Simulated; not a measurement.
InCl2(CCH) (C2HCl2In). Total charge 0; singlet. Geometry r2SCAN-D4/def2-SVP, basis def2-TZVP.

```
run  HOMO (eV)  LUMO (eV)
  A      -7.38      -3.00
  B      -7.78      -3.35
  C      -8.53      -2.45
  D      -7.57      -3.04
  E      -8.80      -2.14
  F      -8.39      -2.50
```

In the def2 sets In takes a core potential; there is no spin–orbit coupling. B3LYP takes the VWN-RPA correlation. HSE06 is defined as in plane-wave codes, on full-range PBE exchange.

Q: The runs used B3LYP, BLYP, HSE06, LDA (SPW92), PBE, PBE0. Estimate which is which.

A: A BLYP (0 % exact exchange); B LDA (SPW92) (0 % exact exchange); C B3LYP (20 % exact exchange); D PBE (0 % exact exchange); E PBE0 (25 % exact exchange); F HSE06 (range-separated). Exact exchange lowers occupied and raises empty levels; among semilocal functionals meta-GGAs tend to open the gap a little, and such runs are hard to tell apart. The gap grows from 4.38 eV (BLYP) to 6.66 eV (PBE0).

Run times: 6 timed runs behind this (inputs of 6 atoms) needed 0.95 to 2.5 s of wall time each (median 2.2 s), on 4 threads of Arm Neoverse V2. The hosts were shared with other jobs. The program was a development build.
